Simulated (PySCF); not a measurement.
The 13-electron isoelectronic series, spin-free X2C

All values are computed (PySCF 2.14, energy differences of UHF-based or UKS calculations, no spin-orbit coupling). Each ion has its own even-tempered basis scaled to its charge (16s13p4d4f for the first); frozen: 1s2. Ionisation energies in eV, correlation energies of the ion in mhartree.

| ion | configuration | UHF | LDA | PBE | PBE0 | r2SCAN | MP2 (outer shells) | CCSD (outer shells) | E_corr MP2 | E_corr CCSD(T) | NIST (with spin-orbit, Breit and QED) |
| --- | --- | --- | --- | --- | --- | --- | --- | --- | --- | --- | --- |
| Sg(93+) | [Ne] 3s2 3p1 (2P) | 15217.4 | 15217.4 | 15221.3 | 15220.7 | 15221.0 | 15218.4 | 15218.4 | -559.5 | -563.7 | 16800 ± 400 (t) |
| Bh(94+) | [Ne] 3s2 3p1 (2P) | 15563.5 | 15563.4 | 15567.4 | 15566.7 | 15567.1 | 15564.4 | 15564.4 | -560.6 | -564.5 | 17300 ± 400 (t) |
| Hs(95+) | [Ne] 3s2 3p1 (2P) | 15914.6 | 15914.4 | 15918.5 | 15917.8 | 15918.2 | 15915.5 | 15915.6 | -564.4 | -568.1 | 17700 ± 400 (t) |
| Mt(96+) | [Ne] 3s2 3p1 (2P) | 16270.7 | 16270.4 | 16274.6 | 16273.9 | 16274.3 | 16271.6 | 16271.6 | -566.0 | -569.4 | 18200 ± 400 (t) |
| Ds(97+) | [Ne] 3s2 3p1 (2P) | 16631.8 | 16631.5 | 16635.8 | 16635.1 | 16635.5 | 16632.8 | 16632.8 | -569.9 | -573.2 | 18600 ± 400 (t) |

Each ion has its own basis, which adds noise of up to about 0.1 % along the series.

NIST values marked (s) are semi-empirical, (t) theoretical. Open shells are high-spin determinants of the terms that Hund's rules give.

Spin-orbit coupling of the open shells is absent from the calculated values and included in NIST's; it grows fast with Z.
